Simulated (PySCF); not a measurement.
## Structure from 2D NMR

Compound of formula C5H11FO2Si. Correlations simulated from computed shifts and the bond graph:

HSQC (one-bond C–H):
```
  δH     δC
5.29  118.8
5.00   83.4
4.48   61.5
1.98   23.5
```

COSY cross peaks (H two or three bonds apart, from the bond graph; peaks can be absent where the dihedral angle is near 90°):
```
  δH    δH
5.29  4.48
5.09  5.00
```

HMBC (two and three bonds, from the bond graph):
```
  δH                 δC
5.29  156.9, 61.5, 23.5
5.09        156.9, 83.4
4.48       156.9, 118.8
1.98       156.9, 118.8
```

Carbons without hydrogens: δ 156.9.

Relativity neglected, one computed conformer, fast rotation and ring inversion assumed for equivalent nuclei, isolated molecule. Shieldings: GIAO PBE0/pcSseg-1; GFN2-xTB structure; PySCF 2.14.

References, each an isolated molecule treated in the same way: 1H (31.72 ppm), 13C (186.93 ppm) vs TMS.

Exchangeable hydrogens are left out of these lists.

Q: Assemble the structure.

A: `C/C(=C/CO)O[SiH2]CF`.

Structure with atom numbers: `[CH3:1]/[C:2](=[CH:3]/[CH2:4][OH:5])[O:6][SiH2:7][CH2:8][F:9]`; H(Xn) means a hydrogen on atom n.

- δC 156.9 is C2, an alkene carbon bearing oxygen.
- δC 118.8 is C3, a β carbon of an enol-ether or enamine type C=C (δH 5.29).
- δC 83.4 is C8, an sp3 CH2 bonded to F and Si (δH 5.00).
- δC 61.5 is C4, an allylic sp3 CH2 bonded to O (δH 4.48).
- δC 23.5 is C1, an allylic methyl carbon (δH 1.98).
- HMBC from δH 5.29 reaches the proton-free carbon C2.
- HMBC from δH 5.09 reaches the proton-free carbon C2.
- HMBC from δH 4.48 reaches the proton-free carbon C2.
- HMBC from δH 1.98 reaches the proton-free carbon C2.
- COSY links 5.29–4.48, 5.09–5.00.

The shifts were computed for this structure.

Exchangeable OH/NH protons stand at their gas-phase positions; hydrogen bonding in a real sample shifts them, mostly to higher δ. Shifts are as computed. Against solution values, carbons near 30 ppm lie about +3 ppm off and those near 130 ppm about +5 ppm. Of 1211 compounds with measured shifts, 218 miss one by over three times the rms of a fit or turn the order of signals round; such compounds aren't used in these exercises.

Time and hardware: the PBE0/pcSseg-1 NMR shielding run behind this (20 atoms in its input) needed 36 s (wall time) on one thread of Arm Neoverse V2, with a peak memory of 1 GiB. The host was shared, so the time is rough.
